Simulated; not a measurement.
Values are calculated unless marked as measured or tabulated.
Question: The mean radii <r> (bohr) of the occupied orbitals of an atom or ion are listed with their occupations. Level of theory: non-relativistic Kohn-Sham, LDA (Slater exchange, Perdew-Wang correlation), spin-unpolarised, spherical densities, point nucleus (a radial shooting solver on a logarithmic mesh with Libxc functionals).

| orbital | occ. | <r> |
|---|---|---|
| 1s | 2 | 0.01468 |
| 2s | 2 | 0.06114 |
| 2p | 6 | 0.05147 |
| 3s | 2 | 0.1506 |
| 3p | 6 | 0.1423 |
| 3d | 10 | 0.1227 |
| 4s | 2 | 0.3113 |
| 4p | 6 | 0.3083 |
| 4d | 10 | 0.2993 |
| 4f | 14 | 0.2766 |
| 5s | 2 | 0.5649 |
| 5p | 2 | 0.5711 |

Name the element and its charge.

Answer: Z = 103, lawrencium, charge +39: Lr39+ in [Kr] 4d10 4f14 5s2 5p2. The 1s radius gives Z: for a bare nucleus <r> = 1.5/Z, 0.01456 bohr for Z = 103, and screening makes it slightly larger (0.01468 here). The occupations add up to 64, and the charge is Z minus that.

The run behind this took 0.1 s (wall time) on one thread (processor not recorded).
